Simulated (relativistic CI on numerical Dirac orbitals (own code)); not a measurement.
**Cn⁺: what numerical and physical settings do to a radial Dirac CI calculation**

Reference input:

```
atom Cn  Z=112  charge=1  electrons=111
nucleus A=285  rms_radius_fm=6.0716
hamiltonian dirac-coulomb  breit=on  qed=on  c_scale=1
orbitals kli  potential=per-configuration
slater_scale 1
correlation none
mixing on
grid step=0.0125 r_max=161.8
scf mixing=0.4 start=green max_iterations=150 tolerance=2e-08 node_fill=0.05
configurations
  [Rn] 5f14 6d10 7s
  [Rn] 5f14 6d9 7s2
  [Rn] 5f14 6d10 7p
end
```

Computed lowest total energy -47191.07056 Ha, first excitation 9220.6 cm⁻¹, 39 SCF steps. Runs with settings changed; * marks those that are bad on purpose:

| Changed | Outcome | Lowest level | ΔE (Ha) | First excitation (cm⁻¹) | SCF steps | Message |
| --- | --- | --- | --- | --- | --- | --- |
| node fill of the KLI weights 0, Breit term off | converged | 6d9 7s2 2D_5/2 | -79.7 | 9704.6 | 39 |  |
| SCF tolerance 0.0001, end of the grid at 485.4 bohr | converged | 6d9 7s2 2D_5/2 | 1.29e-06 | 9221.4 | 28 |  |
| Breit term off | converged | 6d9 7s2 2D_5/2 | -79.7 | 9784.3 | 39 |  |
| node fill of the KLI weights 50 * | converged | 6d9 7s2 2D_5/2 | 1.9 | 18044.2 | 40 |  |
| charge 3 * | refused |  |  |  | 0 | configuration [Rn] 5f14 6d10 7s has 111 electrons, the ion has 109 |

With so few configurations and no correlation the model can put configurations in the wrong order.
